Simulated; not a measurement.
Reaction (hydrogenolysis of a C–Si bond): `C[SiH2]CB(F)F` + H₂ → `CB(F)F` + `C[SiH3]`

Gas-phase electronic energies from the program, PBE0-D4/def2-TZVP geometries. CCSD(T)/CBS is the MP2 limit (def2-TZVPP, def2-QZVPP) plus CCSD(T) − MP2 in def2-TZVPP, frozen cores. This one scheme is used for every species. Functionals use def2-TZVPP. Each species was taken in one conformer, which may not be the lowest.

Problem. Is it downhill or uphill in electronic energy at CCSD(T)/CBS, and by how much? (An estimate is asked.)

Solution. The program gave: Downhill: ΔE = -11.2 kJ/mol.

Problem. What do these levels give: ωB97X-V, PBE0, HF/def2-QZVPP, MP2/def2-QZVPP, MP2/CBS(def2), CCSD/CBS(def2)? (Estimate.)

Solution. Computed: ωB97X-V -14.7, PBE0 -19.4, HF/def2-QZVPP -40.4, MP2/def2-QZVPP -5.7, MP2/CBS(def2) -4.7, CCSD/CBS(def2) -16.3 kJ/mol.

Largest T1 diagnostic among the species: 0.012.

In def2-TZVPP, CCSD(T) changes the Hartree–Fock value by +26.8 kJ/mol (the triples alone add +5.1 kJ/mol) and MP2 changes it by +33.3 kJ/mol. The D4 term adds +12.9 kJ/mol with B3LYP and +7.3 kJ/mol with PBE0; it sums over pairs of atoms, weighted by their polarisabilities, and B3LYP, whose exchange is more repulsive, gets the larger term.

B3LYP here is the variant with VWN-RPA as its local correlation; programs differ in this.

Wall-clock times of runs on species here (2 to 8 atoms): CCSD(T)/def2-QZVPP single point, 0.15 s on 2 threads; PBE0-D4/def2-TZVP vibrational analysis (3 runs), 0.15 to 33 s each on 2 to 4 threads. They ran on Arm Neoverse V1 or Arm Neoverse V2 (where recorded). Some hosts were shared, so the times are rough. The program was a development build.
